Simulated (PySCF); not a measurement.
Excitations are Tamm–Dancoff values on a coarser integration grid. The basis has no diffuse functions, so Rydberg states are missing or too high.

Z-matrix (Å, degrees):
```
C
C 1 1.3452
H 2 1.0921 1 120.87
H 2 1.0924 3 117.90 1 -178.23
C 1 1.4920 2 121.46 3 179.80
C 5 1.3470 1 120.67 2 -40.82
H 6 1.0921 5 121.14 1 -4.33
H 6 1.0921 7 117.71 5 -180.00
C 5 1.4920 6 120.67 7 175.67
C 9 1.3452 5 121.46 6 -40.80
H 10 1.0921 9 120.87 5 179.79
H 10 1.0924 11 117.90 9 -178.23
C 1 1.4951 2 120.52 3 -0.12
C 13 1.3458 1 120.44 2 51.11
H 14 1.0920 13 120.86 1 5.28
H 14 1.0924 15 117.61 13 179.75
C 13 1.4892 14 122.65 15 -178.23
C 17 1.3425 13 123.94 14 26.88
H 18 1.0923 17 120.67 13 -178.07
H 18 1.0928 19 117.63 17 178.98
C 9 1.4951 10 120.52 11 -0.13
C 21 1.3458 9 120.44 10 51.11
H 22 1.0920 21 120.86 9 5.28
H 22 1.0924 23 117.61 21 179.74
C 21 1.4892 22 122.65 23 -178.24
C 25 1.3425 21 123.94 22 26.87
H 26 1.0923 25 120.67 21 -178.07
H 26 1.0928 27 117.63 25 178.98
```
Charge 0, spin multiplicity 1.

Q: Estimate the S1 oscillator strength, total energy and T1 excitation (TDA) that ωB97X-D3(BJ)/def2-SVP // B3LYP-D3(BJ)/def2-SVP (PySCF 2.14.0) returns for this input.

A: 
```json
{
 "S1 oscillator strength": "0.038",
 "total_energy": "-541.6668 Ha",
 "T1 excitation (TDA)": "3.21 eV"
}
```
